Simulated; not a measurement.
Cm87+, configuration [He] 2s2 2p5. All-electron calculation, non-relativistic Kohn-Sham, LDA (Slater exchange, Perdew-Wang correlation), spin-unpolarised, spherical densities, point nucleus; relativity is left out, which matters for an element this heavy. Program: a radial shooting solver on a logarithmic mesh with Libxc functionals.

Radial electron density D(r) = 4 pi r^2 rho(r):

```
   r/bohr * D(r) (the largest magnitude, 120, reaches the edge; | marks zero)
0.0006317 |*
0.0007654 | *
0.0009274 |  *
 0.001124 |   *
 0.001362 |    *
  0.00165 |      *
 0.001999 |         *
 0.002403 |            *
 0.002911 |                *
 0.003528 |                      *
 0.004274 |                            *
 0.005179 |                                   *
 0.006275 |                                         *
 0.007604 |                                               *
 0.009213 |                                                    *
  0.01116 |                                                     *
  0.01353 |                                                    *
  0.01639 |                                                *
  0.01986 |                                           *
  0.02406 |                                         *
  0.02916 |                                            *
  0.03533 |                                                 *
   0.0428 |                                                      *
  0.05145 |                                                     *
  0.06234 |                                             *
  0.07554 |                              *
  0.09153 |               *
   0.1109 |     *
   0.1344 | *
   0.1628 *
   0.1973 *
```

D(r) has 2 maxima, at r = 0.0112, 0.0464 bohr, and minima at 0.0241 bohr, inside which lie 2.15 electrons.

The run behind this took 0.03 s on one thread (processor not recorded).
